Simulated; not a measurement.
Reactions of `C[SiH2][Si](F)(F)F`.

Program: an electronic-structure code. Geometries: PBE0-D4/def2-TZVP. ΔE: electronic, gas phase. CCSD(T)/CBS adds triple-zeta CCSD(T) − MP2 to the extrapolated MP2 energy (def2 sets, frozen cores). This one scheme is used for every species, atoms too. DFT in def2-TZVPP. Open shells (•) are unrestricted, without spin–orbit coupling. Spin–orbit coupling would lower the free atoms: a little for C, F, Si. Bonds to Ga, Se are less sure, by a few kJ/mol each and by 10 to 20 or more in all where they break to atoms, as the def2 sets lack core-valence functions. Scalar relativity is left out up to krypton. One conformer a species, not always the lowest.

| reaction | CCSD(T)/CBS(def2) (kcal/mol) |
| --- | --- |
| `C[SiH2][Si](F)(F)F` → `[CH3]`• + `F[Si](F)(F)[SiH2]`• | 91.1 |
| `C[SiH2][Si](F)(F)F` → C• + 3 F• + 5 H• + 2 Si• | 1025.3 |
| `C[SiH2][Si](F)(F)F` + `[Cl][GaH2]` → `C[SiH2][GaH][Cl]` + `F[SiH](F)F` | -7.2 |
| `C[SiH2][Si](F)(F)F` + H₂ → `C[SiH2][SiH](F)F` + H–F | 34.0 |
| `C[SiH2][Si](F)(F)F` + HCl → `F[Si](F)(F)[SiH2]Cl` + CH₄ | -21.5 |
| `C[SiH2][Si](F)(F)F` + H₂S → `F[Si](F)(F)S` + `C[SiH3]` | ? |
| `C[SiH2][Si](F)(F)F` + CH₃OH → `CO[Si](F)(F)F` + `C[SiH3]` | -29.6 |
| `C[SiH2][Si](F)(F)F` + `B[SeH]` → `B[Se][SiH2]C` + `F[SiH](F)F` | ? |
| `C[SiH2][Si](F)(F)F` + `OC(F)(F)F` → `C[SiH2]OC(F)(F)F` + `F[SiH](F)F` | -25.3 |
| `C[SiH2][Si](F)(F)F` + `F[Si](F)(F)S` → `F[Si](F)(F)S[Si](F)(F)F` + `C[SiH3]` | ? |

Question: Fill in the missing values. (Best estimate.)

Answer: Computed: `C[SiH2][Si](F)(F)F` + H₂S → `F[Si](F)(F)S` + `C[SiH3]`: -14.8 kcal/mol; `C[SiH2][Si](F)(F)F` + `B[SeH]` → `B[Se][SiH2]C` + `F[SiH](F)F`: -17.4 kcal/mol; `C[SiH2][Si](F)(F)F` + `F[Si](F)(F)S` → `F[Si](F)(F)S[Si](F)(F)F` + `C[SiH3]`: -13.8 kcal/mol.

Largest T1 diagnostic: 0.014, for `F[Si](F)(F)[SiH2]`•.

Wall-clock times of runs on species here (2 to 12 atoms): PBE0-D4/def2-TZVPP single point (22 runs), 0.05 to 9.5 s each on 2 to 4 threads, plus one NVIDIA H100 GPU for 2 of the runs; PBE0-D4/def2-TZVP vibrational analysis (20 runs), 0.15 s to 4.8 min each on 2 to 4 threads, plus one NVIDIA H100 GPU for one of the runs. They ran on various AMD EPYC, Arm Neoverse and Intel Xeon processors (where recorded). Some hosts and some GPUs were shared, and the program was a development build.
